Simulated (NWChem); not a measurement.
```
         SMILES          formula  geometry optimised at
-  ------------  ---------------  ---------------------
A        S[Si]S  SiH2S2, singlet          PBE0/def2-SVP
B    CC(F)(F)Br         C2H3BrF2          PBE0/def2-SVP
C       CO[SiH]  CH4OSi, singlet          PBE0/def2-SVP
D  [I][ZrH2][I]           ZrH2I2    PBE-D3(BJ)/def2-SVP
```

### Question
Rank by dipole moment, lowest first, as NWChem gives it at LC-wPBE (HJS exchange hole, range parameter 0.4 per bohr)/def2-SVP; def2 core potentials past Kr. Flexible species stand in one conformer each, which need not be the lowest.

### Answer
D (0.36 D), A (1.37 D), C (1.76 D), B (2.14 D)
